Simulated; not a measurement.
The numbers below are computed, except where a source is named.
Neutral bohrium, 107 electrons, occupied as [Rn] 5f14 6d5 7s2.

Code: a radial shooting solver on a logarithmic mesh with Libxc functionals. Model: scalar-relativistic Kohn-Sham, Slater X-alpha with alpha = 0.572, spin-unpolarised, spherical densities, finite nucleus; Fermi nuclear charge, rms radius 5.97 fm (estimated from 0.836 A^(1/3) + 0.57 fm).

Energy parts (Ry):
total: -82726.5943
kinetic: 105486.2850
electron-nucleus: -217090.6898
Hartree: 29895.0002
exchange: -1017.1897

Orbitals (lengths in bohr, moments of r in powers of bohr; r(90%) holds 90 % of the orbital's charge):
orbital  occ.  eigenvalue (Ry)  r(90%)      <r^2>
1s          2        -12461.02  0.0202  0.0001653
2s          2        -2478.401  0.0708   0.002419
2p          6        -1921.470  0.0726   0.002402
3s          2        -654.3441   0.172    0.01564
3p          6        -504.7138   0.187    0.01813
3d         10        -404.4702   0.177    0.01538
4s          2        -181.0468   0.357    0.07027
4p          6        -132.5596   0.398    0.08675
4d         10        -94.43699   0.420    0.09360
4f         14        -57.63880   0.416    0.08605
5s          2        -44.21539   0.700     0.2765
5p          6        -28.26513   0.809     0.3658
5d         10        -14.73184   0.942     0.4812
6s          2         -6.94763    1.49      1.246
6p          6         -3.03410    1.93      2.020
5f         14         -2.37642    1.29     0.8335
7s          2         -0.43052    4.41      10.04
6d          5         -0.19873    3.70      6.532

The highest occupied level is 6d at -2.704 eV. The electron density at the nucleus is 2.55e+07 e/bohr^3 (large components only). Summed over all electrons, <r^2> = 89.69 bohr^2, which gives a Langevin (diamagnetic) susceptibility term of -71 x 10^-6 cm^3/mol. For comparison, the ionisation energy in NIST's Atomic Spectra Database is 7.7 eV (semi-empirical). In exact Kohn-Sham theory the highest level is minus the ionisation energy, but local and semilocal functionals leave it too shallow, through self-interaction and a potential that decays too fast; potentials with the right tail come closer.

Beside tabulated values, note that spin-unpolarised runs miss the spin-polarisation part of the exchange energy of open shells, and scalar-relativistic runs lack spin-orbit coupling.

The run behind this took 0.25 s on one thread (processor not recorded).
